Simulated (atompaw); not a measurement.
# Pseudopotential generation for Gd: PAW (atompaw), LDA (PW92), scalar-relativistic.

Input for atompaw 4.2.0.5:

```
Gd 64
LDA-PW scalarrelativistic loggrid 2001 logderivrange -6 5 276
6 6 5 4 0 0
6 1 0
5 2 1
4 3 7
0 0 0
c
c
c
c
v
v
c
c
c
v
v
c
c
v
v
3
3.00 2.70 2.80 2.90
n
n
y
0.2
n
y
4.3
n
custom rrkj gramschmidtortho sinc
4 0.5 ultrasoft
2.15
3.00
2.50
3.00
2.60
3.00
1.45
1.45
PWSCFOUT
UPFDX 0.0125d0 UPFXMIN -7.d0 UPFZMESH 64.d0
END
```

Command:

```bash
atompaw < Gd.input > Gd.log
```

Resulting log (summary file):

```
Completed calculations for Gd (AE)

 Exchange-correlation type: LDA, Perdew-Wang correlation

 Radial integration grid is logarithmic
 r0 =   1.0575335E-04 h =   6.7682145E-03   n =      2001 rmax =   8.0000000E+01

 Scalar relativistic calculation

 AEatom converged in  38 iterations
   nz     =  64.00
   delta  =       1.236350418228E-15

 All Electron Orbital energies:
  n  l      occupancy      energy
  1  0      2.0000000E+00 -3.6791651E+03
  2  0      2.0000000E+00 -6.0756154E+02
  3  0      2.0000000E+00 -1.3465303E+02
  4  0      2.0000000E+00 -2.7083163E+01
  5  0      2.0000000E+00 -3.6655806E+00
  6  0      2.0000000E+00 -3.1378681E-01
  2  1      6.0000000E+00 -5.4089375E+02
  3  1      6.0000000E+00 -1.1400085E+02
  4  1      6.0000000E+00 -2.0271166E+01
  5  1      6.0000000E+00 -2.0113380E+00
  6  1      0.0000000E+00 -1.0231181E-01
  3  2      1.0000000E+01 -8.6679303E+01
  4  2      1.0000000E+01 -1.0846639E+01
  5  2      1.0000000E+00 -1.9772677E-01
  4  3      7.0000000E+00 -6.5437453E-01

 Total energy
   Total                    :   -22527.13225755939129

 ---
 Completed calculations for Gd (SC)

 Exchange-correlation type: LDA, Perdew-Wang correlation

 Radial integration grid is logarithmic
 r0 =   1.0575335E-04 h =   6.7682145E-03   n =      2001 rmax =   8.0000000E+01

 Scalar relativistic calculation

 SCatom converged in   4 iterations
   nz     =  64.00
   delta  =       3.982977374476E-16

 Valence Electron Orbital energies:
  n  l      occupancy      energy
   5  0      2.0000000E+00 -3.6655806E+00
   6  0      2.0000000E+00 -3.1378681E-01
   5  1      6.0000000E+00 -2.0113380E+00
   6  1      0.0000000E+00 -1.0231181E-01
   5  2      1.0000000E+00 -1.9772677E-01
   4  3      7.0000000E+00 -6.5437453E-01

 Total energy
   Total                    :   -22527.13225754330051
   Valence                  :     -667.87230515011379

 PAW parameters:
       lmax =            3
         rc =    3.0023901880053487
        irc =         1516
   rc_shape =    2.7125298392945290
    rc_vloc =    2.8058992876831548
    rc_core =    2.9024825307724145
   Vloc: Non norm-conserving form with l= 4;e=   5.0000E-01
   Projector type: RRKJ pseudization + Gram-Schmidt ortho.
   Sinc^2 compensation charge shape zeroed at   2.7125E+00

 Number of basis functions     8
 No.   n  nodes  l      Energy         Cp coeff         Occ
  1    5    4    0   -0.3665581E+01  0.1000000E+01  0.2000000E+01
  2    6    5    0   -0.3137868E+00  0.7242697E+00  0.2000000E+01
  3    5    3    1   -0.2011338E+01  0.1000000E+01  0.6000000E+01
  4    6    4    1   -0.1023118E+00  0.1032558E+01  0.0000000E+00
  5    5    2    2   -0.1977268E+00  0.1000000E+01  0.1000000E+01
  6  999    3    2    0.2000000E+00 -0.3636119E-01  0.0000000E+00
  7    4    0    3   -0.6543745E+00  0.1000000E+01  0.7000000E+01
  8  999    1    3    0.4300000E+01  0.2038939E+01  0.0000000E+00

 Eigenvalues of overlap operator (in the basis of projectors):
    1        2.71781008E-01
    2        6.18875687E-01
    3        8.08120551E-01
    4        2.28635886E+00
    5        1.57005268E+01
    6        8.79131360E+01
    7        1.80645051E+02
    8        2.08795055E+02

 Orbital leakage outside PAW augmentation regions
   orb  is_core?  %out_of_sphere
   1 0    T           0.00
   2 0    T           0.00
   3 0    T           0.00
   4 0    T           0.00
   5 0    F           0.28
   6 0    F          74.50
   2 1    T           0.00
   3 1    T           0.00
   4 1    T           0.00
   5 1    F           1.80
   6 1    F          92.85
   3 2    T           0.00
   4 2    T           0.00
   5 2    F          36.14
   4 3    F           0.43

 Summary of PAW energies
   Total valence energy     :   -667.87230376380762
   Smooth energy            :     39.49706930989274
   One center               :   -707.36937307370033
   Smooth kinetic           :     53.17483145756936
   Vloc energy              :     -2.26128860275933
   Smooth exch-corr         :    -14.03973858474953
   One-center xc            :   -467.84553934045130
```

The run took about 23 s on one core of a shared server CPU.
